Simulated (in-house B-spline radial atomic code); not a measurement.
A radial electron density 4πr²n(r) was computed for an atom or ion in its tabulated ground configuration with an all-electron radial atomic-structure program (B-spline basis); method: Dirac-Kohn-Sham LDA PW92, spherical fractional occupations. Columns: r (bohr), 4πr²n(r) (electrons per bohr), bar.

```
0.000192    5.408 #
0.000242    7.577 ##
0.000304    10.42 ##
0.000383    14.21 ###
0.000482    19.16 ####
0.000607    25.57 #####
0.000763    33.72 #######
0.000961    44.07 #########
 0.00121    56.85 ############
 0.00152    72.06 ###############
 0.00191    89.77 ###################
 0.00241    109.8 #######################
 0.00303    130.3 ############################
 0.00381    149.7 ################################
  0.0048    165.4 ###################################
 0.00604    174.3 #####################################
  0.0076    174.6 #####################################
 0.00956    166.9 ####################################
   0.012      156 #################################
  0.0151    150.3 ################################
   0.019    158.1 ##################################
   0.024    180.1 ######################################
  0.0302    202.2 ###########################################
  0.0379    205.5 ############################################
  0.0477    186.4 ########################################
  0.0601      170 ####################################
  0.0756    183.5 #######################################
  0.0951    206.4 ############################################
    0.12      190 #########################################
   0.151    147.5 ###############################
    0.19      142 ##############################
   0.238    157.7 ##################################
     0.3    128.5 ###########################
   0.378    76.47 ################
   0.475    58.91 #############
   0.598    57.92 ############
   0.752    45.89 ##########
   0.947    30.41 ######
    1.19    18.88 ####
     1.5    10.04 ##
    1.89    4.268 #
    2.37    1.617 
    2.99   0.6012 
    3.76   0.1922 
    4.73   0.0367 
    5.95  0.00326 
    7.49 0.0001093 
    9.42 1.14e-06
```

(1) Which atom or ion is it?
A. Rf4+
B. Rf3+
C. Bh4+
D. Lr3+

## Answers

(1) B. The area under the curve, ∫4πr²n dr = ∫r·4πr²n d(ln r) on this logarithmic grid, is 101 electrons, which only this option has. The configuration is [Rn] 5f14 7s1.

Run time: the run behind this took 2 s on one thread (processor not recorded).
